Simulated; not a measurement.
All-electron atom: Pt in [Xe] 4f14 5d7 6s1 6d2 (not the ground configuration). Method: scalar-relativistic Kohn-Sham, LDA (Slater exchange, Perdew-Wang correlation), spin-polarised, spherical densities, point nucleus; open shells are filled with parallel spins first (spin-orbit coupling, left out, can overturn this in heavy ions); computed with a radial shooting solver on a logarithmic mesh with Libxc functionals.

Local quantities along the radius. ELF = 1/(1 + alpha^2) is the electron localisation function; alpha = (tau - tau_W)/tau_unif compares the Pauli kinetic energy density with that of the uniform gas (summed over spins); r v_xc is r times the local exchange-correlation potential of spin up (hartree bohr). tau is taken from the large components.

r (bohr),ELF,alpha,r v_xc
0.001053,0.999,0.02309,-0.09484
0.001246,0.999,0.02417,-0.1089
0.001473,0.999,0.02558,-0.1247
0.001729,0.999,0.02731,-0.1417
0.002045,0.999,0.02967,-0.1616
0.002419,0.999,0.03277,-0.1838
0.002839,0.999,0.03665,-0.2070
0.003359,0.998,0.04209,-0.2336
0.003973,0.998,0.04954,-0.2623
0.0047,0.996,0.05996,-0.2928
0.005515,0.995,0.07407,-0.3232
0.006524,0.991,0.09579,-0.3557
0.007718,0.984,0.1289,-0.3880
0.009057,0.969,0.1781,-0.4175
0.01071,0.936,0.2607,-0.4461
0.01267,0.864,0.3961,-0.4716
0.01499,0.727,0.6125,-0.4937
0.01759,0.549,0.9062,-0.5135
0.02081,0.393,1.243,-0.5370
0.02462,0.332,1.417,-0.5698
0.02889,0.373,1.297,-0.6151
0.03418,0.502,0.9967,-0.6773
0.04043,0.648,0.7362,-0.7472
0.04782,0.733,0.6042,-0.8129
0.05612,0.731,0.6069,-0.8611
0.06639,0.629,0.7687,-0.8915
0.07853,0.450,1.106,-0.9098
0.09216,0.349,1.367,-0.9396
0.109,0.412,1.195,-1.008
0.129,0.592,0.8308,-1.103
0.1526,0.710,0.6393,-1.181
0.179,0.686,0.6767,-1.204
0.2118,0.480,1.041,-1.177
0.2505,0.284,1.588,-1.158
0.294,0.357,1.343,-1.223
0.3478,0.600,0.8168,-1.349
0.4114,0.713,0.6345,-1.435
0.4866,0.672,0.6980,-1.428
0.5711,0.517,0.9664,-1.349
0.6756,0.349,1.365,-1.257
0.7991,0.358,1.339,-1.223
0.9378,0.514,0.9716,-1.239
1.109,0.630,0.7668,-1.248
1.312,0.609,0.8007,-1.218
1.552,0.506,0.9871,-1.152
1.822,0.401,1.223,-1.069
2.155,0.318,1.464,-0.9707
2.549,0.237,1.793,-0.8646
2.992,0.130,2.583,-0.7664
3.539,0.059,3.993,-0.6962
4.186,0.062,3.898,-0.6904
4.952,0.111,2.825,-0.7312
5.811,0.158,2.305,-0.7699
6.874,0.170,2.212,-0.7792
8.132,0.139,2.485,-0.7424
9.543,0.088,3.220,-0.6635
11.29,0.038,5.022,-0.5446
13.35,0.011,9.543,-0.4076
15.8,0.002,22.54,-0.2753
18.54,0.000,63.65,-0.1704

On this mesh the ELF has minima near r = 0.025, 0.092, 0.25, 0.68, 3.5 bohr, which separate the shells, and maxima near 0.048 (0.73), 0.15 (0.71), 0.41 (0.71), 1.1 (0.63), 6.9 (0.17).

Time and hardware: the calculation behind this needed 0.49 s of wall time on one thread of Arm Neoverse N1. The host was shared with other jobs.
